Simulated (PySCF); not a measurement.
Job file and geometry (Å, from GFN2-xTB) of an NMR shielding run on SMILES [GeH3][C@]1(C)C[BH2-][NH2+]1, C₃H₁₂BGeN, GIAO PBE0/pcSseg-1 NMR shielding, non-relativistic, gas phase in PySCF; density fitting, a coarse starting grid and PySCF grid level 2 are the driver's defaults:

```
$ OMP_NUM_THREADS=1 python probes_run.py task.json out

{"job": {"kind": "nmr", "xc": "PBE0", "basis": "pcSseg-1"}, "charge": 0, "multiplicity": 1}
C     -0.559518    -1.690859     0.344668
C     -0.143931    -0.252324     0.086897
Ge    -1.717929     0.864779    -0.434975
C      0.693602     0.419091     1.171505
B      1.692325     0.934287    -0.012361
N      0.901710    -0.166613    -0.966264
H     -1.293158    -1.723561     1.148559
H      0.298135    -2.294759     0.645636
H     -1.009012    -2.137794    -0.544948
H     -1.329529     2.263818    -0.767259
H     -2.381655     0.271102    -1.652579
H     -2.737478     0.896150     0.657599
H      0.146341     1.163152     1.752210
H      1.109851    -0.306058     1.870602
H      1.459199     2.023642    -0.430445
H      2.846167     0.664144     0.055438
H      1.430646    -1.030406    -1.042491
H      0.585473     0.108526    -1.893447
```

Q: What does the program print?

A: 
```
coarse grid: 62920 points
cycle   1  E = -2277.2659007534  dE = -9.759e-02  |g| = 9.392e-01  |ddm| = 3.708e+00
cycle   2  E = -2277.2513644872  dE =  1.454e-02  |g| = 9.349e-01  |ddm| = 1.264e+00
cycle   3  E = -2277.3625867011  dE = -1.112e-01  |g| = 1.001e-01  |ddm| = 7.320e-01
cycle   4  E = -2277.3641881453  dE = -1.601e-03  |g| = 4.053e-02  |ddm| = 1.261e-01
cycle   5  E = -2277.3645794185  dE = -3.913e-04  |g| = 7.770e-03  |ddm| = 4.244e-02
cycle   6  E = -2277.3645931595  dE = -1.374e-05  |g| = 2.110e-03  |ddm| = 9.901e-03
cycle   7  E = -2277.3645942721  dE = -1.113e-06  |g| = 4.876e-04  |ddm| = 2.699e-03
final grid: 133328 points
cycle   8  E = -2277.3645172211  dE = -7.592e-08  |g| = 6.252e-04  |ddm| = 2.782e-03
cycle   9  E = -2277.3645171511  dE =  7.007e-08  |g| = 8.574e-04  |ddm| = 1.426e-03
cycle  10  E = -2277.3645173149  dE = -1.639e-07  |g| = 5.697e-05  |ddm| = 7.705e-04
cycle  11  E = -2277.3645173157  dE = -7.385e-10  |g| = 1.416e-05  |ddm| = 7.028e-05
converged SCF energy = -2277.3645173157

GIAO shielding tensors (ppm)
atom      isotropic    diamagn.    paramagn.     s11        s22        s33       span
  0 C      152.807     246.048     -93.241    134.701    139.875    183.844     49.142
  1 C      131.867     249.501    -117.633    102.730    131.255    161.618     58.888
  2 Ge    1528.697    2756.247   -1227.550   1439.215   1453.986   1692.890    253.676
  3 C      165.412     248.678     -83.265    139.894    163.055    193.288     53.395
  4 B      118.459     188.215     -69.755    100.505    113.256    141.617     41.112
  5 N      202.338     321.745    -119.407    159.270    215.902    231.842     72.572
  6 H       30.019      30.115      -0.097     25.376     28.524     36.156     10.780
  7 H       30.178      30.782      -0.604     26.518     28.414     35.603      9.085
  8 H       30.162      30.426      -0.264     25.218     28.811     36.456     11.239
  9 H       27.420      29.599      -2.179     20.310     23.374     38.575     18.265
 10 H       28.080      29.873      -1.793     21.459     23.362     39.419     17.961
 11 H       28.079      29.697      -1.618     21.463     23.143     39.631     18.168
 12 H       30.529      31.440      -0.911     25.169     30.379     36.039     10.870
 13 H       30.615      32.001      -1.386     27.284     28.687     35.873      8.589
 14 H       28.475      30.206      -1.731     25.914     26.945     32.566      6.652
 15 H       28.753      29.831      -1.078     25.533     27.408     33.317      7.783
 16 H       29.470      33.038      -3.568     25.386     25.617     37.407     12.021
 17 H       28.940      32.980      -4.040     22.228     27.653     36.941     14.713
```

Relativistic effects, spin–orbit coupling among them, are left out; they matter for Ge and for the light atoms bonded to it.

Size and cost of the density-fitted run: 186 basis functions, 60 s wall time on 1 thread of an Arm Neoverse N1, shared host; peak memory 0.98 GiB.
